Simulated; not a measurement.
Values are calculated unless marked as measured or tabulated.
Ionisation ladder of terbium, from Tb LIII to Tb LVIII. Each ion is in the ground configuration listed by NIST, and IE = E(next ion) - E(this ion). Level of theory: Dirac Kohn-Sham, PBE, spin-unpolarised, spherical densities, point nucleus; open shells are shared between the two j in proportion to 2j + 1 (a radial shooting solver on a logarithmic mesh with Libxc functionals).

| species | configuration | E (hartree) | IE, Delta-SCF (eV) | -e(HOMO) (eV) | HOMO | IE, NIST (eV) | kind | error (eV) |
|---|---|---|---|---|---|---|---|---|
| Tb LIII | [Ne] 3s2 3p1 | -8879.8119 | 4750.5 | 4628.7 | 3p3/2 | 4877 | theory | -126.5 |
| Tb LIV | [Ne] 3s2 | -8705.2340 | 5123.4 | 5071.6 | 3s1/2 | 5103 | theory | +20.4 |
| Tb LV | [Ne] 3s1 | -8516.9508 | 5227.4 | 5175.2 | 3s1/2 | 5217 | theory | +10.4 |
| Tb LVI | [Ne] | -8324.8485 | 11958.3 | 11551.1 | 2p3/2 | 11673 | theory | +285.3 |
| Tb LVII | [He] 2s2 2p5 | -7885.3896 | 12256.0 | 11843.7 | 2p3/2 | 11957 | theory | +299.0 |
| Tb LVIII | [He] 2s2 2p4 | -7434.9899 | 12555.6 | 12138.2 | 2p3/2 | 12272 | theory | +283.6 |

Reference values: NIST Atomic Spectra Database (exp. = measured, semi-emp. = semi-empirical, theory = theoretical value adopted there). The ionisation energy per charge of the ion left behind rises most, in proportion, at Tb LVI ([Ne]), from 95.043 to 213.54 eV. Spin polarisation and multiplet splitting are left out, so open shells lie too high by an amount that depends on their filling. Sharing an open shell by 2j + 1 raises it above the true ground level by a part of the spin-orbit splitting, which enters the differences from NIST.

Beside tabulated values, note that spin-unpolarised runs miss the spin-polarisation part of the exchange energy of open shells.

Run times: 7 timed runs behind this took 0.06 to 5.2 s of wall time each (median 0.07 s), on one thread (processor not recorded).
